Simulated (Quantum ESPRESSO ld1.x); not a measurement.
Species: the lead ion Pb+. Configuration: [Xe] 4f14 5d10 6s1.5 6p1.5 (fractional occupations, a model configuration).

Method: Dirac Kohn-Sham, LDA (Slater exchange, VWN5 correlation), spin-unpolarised, spherical densities, point nucleus; open shells are shared between the two j in proportion to 2j + 1; computed with ld1.x of Quantum ESPRESSO 7.5.

Energy parts (eV):
total: -569178
kinetic: 662608
electron-nucleus: -1440446
Hartree: 218963
exchange-correlation: -10303

Orbitals (lengths in bohr, moments of r in powers of bohr):
| orbital | occ. | eigenvalue (eV) | <r> | <r^4> | <r^2> |
|---|---|---|---|---|---|
| 1s1/2 | 2 | -87921.3 | 0.01606 | 3.540e-07 | 0.0003575 |
| 2s1/2 | 2 | -15720.4 | 0.06693 | 0.00005074 | 0.005368 |
| 2p1/2 | 2 | -15100.0 | 0.05489 | 0.00002990 | 0.003777 |
| 2p3/2 | 4 | -12912.3 | 0.06381 | 0.00004824 | 0.004959 |
| 3s1/2 | 2 | -3779.42 | 0.1741 | 0.001834 | 0.03480 |
| 3p1/2 | 2 | -3499.12 | 0.1645 | 0.001588 | 0.03161 |
| 3p3/2 | 4 | -3011.11 | 0.1808 | 0.002257 | 0.03796 |
| 3d3/2 | 4 | -2549.34 | 0.1570 | 0.001478 | 0.02894 |
| 3d5/2 | 6 | -2445.43 | 0.1619 | 0.001642 | 0.03066 |
| 4s1/2 | 2 | -861.543 | 0.3843 | 0.04022 | 0.1669 |
| 4p1/2 | 2 | -740.313 | 0.3854 | 0.04239 | 0.1692 |
| 4p3/2 | 4 | -620.599 | 0.4202 | 0.05945 | 0.2007 |
| 4d3/2 | 4 | -422.887 | 0.4248 | 0.06855 | 0.2085 |
| 4d5/2 | 6 | -400.547 | 0.4359 | 0.07579 | 0.2194 |
| 5s1/2 | 2 | -152.669 | 0.8533 | 0.9599 | 0.8164 |
| 4f5/2 | 6 | -144.297 | 0.4509 | 0.1160 | 0.2435 |
| 4f7/2 | 8 | -139.262 | 0.4572 | 0.1227 | 0.2504 |
| 5p1/2 | 2 | -111.149 | 0.9115 | 1.304 | 0.9374 |
| 5p3/2 | 4 | -88.5563 | 1.004 | 1.937 | 1.139 |
| 5d3/2 | 4 | -31.4121 | 1.272 | 6.061 | 1.880 |
| 5d5/2 | 6 | -28.7888 | 1.320 | 7.106 | 2.027 |
| 6s1/2 | 1.5 | -20.1307 | 2.229 | 47.73 | 5.601 |
| 6p1/2 | 0.5 | -12.0186 | 2.719 | 112.6 | 8.417 |
| 6p3/2 | 1 | -10.0530 | 3.049 | 176.1 | 10.56 |
| 7s1/2 | 0 | -4.5819 | 5.673 | 1904 | 36.08 |
| 6d3/2 | 0 | -3.1450 | 5.445 | 1954 | 34.17 |
| 6d5/2 | 0 | -3.0524 | 5.589 | 2156 | 35.96 |
| 7p1/2 | 0 | -2.9306 | 7.201 | 5125 | 58.55 |
| 7p3/2 | 0 | -2.6055 | 7.898 | 7393 | 70.45 |
| 5f5/2 | 0 | -0.9828 | 13.33 | 73350 | 207.6 |
| 5f7/2 | 0 | -0.9827 | 13.33 | 73420 | 207.8 |

The highest occupied level is 6p3/2 at -10.053 eV. Summed over all electrons, <r^2> = 58.63 bohr^2, which gives a Langevin (diamagnetic) susceptibility term of -46.4 x 10^-6 cm^3/mol.

The run behind this needed 1.8 s of wall time on one thread (processor not recorded).
